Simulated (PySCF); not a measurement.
# At²⁺: excitation energy

At²⁺ [Xe] 4f14 5d10 6s2 6p3 (4S) → At²⁺ [Xe] 4f14 5d10 6s2 6p2 7s1 (4P), as a difference of total energies. Computed with PySCF 2.14 in aug-cc-pwCVDZ-PP with ECP60MDF, with a scalar-relativistic core potential. Correlated levels: valence: 5s2 5p6 5d10 frozen; valence and next inner shell: nothing frozen outside the core potential. The calculations carry no spin-orbit coupling.

```tsv
method	excitation energy (eV)
UHF	13.563
LDA	13.126
PBE0	13.299
MN15	13.423
HSE06	13.239
MP2 (valence)	13.492
SCS-MP2 (valence)	13.502
MP2 (valence and next inner shell)	13.500
SCS-MP2 (valence and next inner shell)	13.475
```

Question: How much does correlation contribute at MP2 (valence and next inner shell)?

Answer: 13.500 − (13.563) = -0.063 eV, measured against UHF.

Spin-orbit coupling is strong in these open shells (close to jj coupling). The scalar numbers leave it out and a first-order estimate fails, so it can dominate the gap to the real levels.

The promoted electron is Rydberg-like, and one or two diffuse shells describe it only roughly, which tends to raise the upper state.
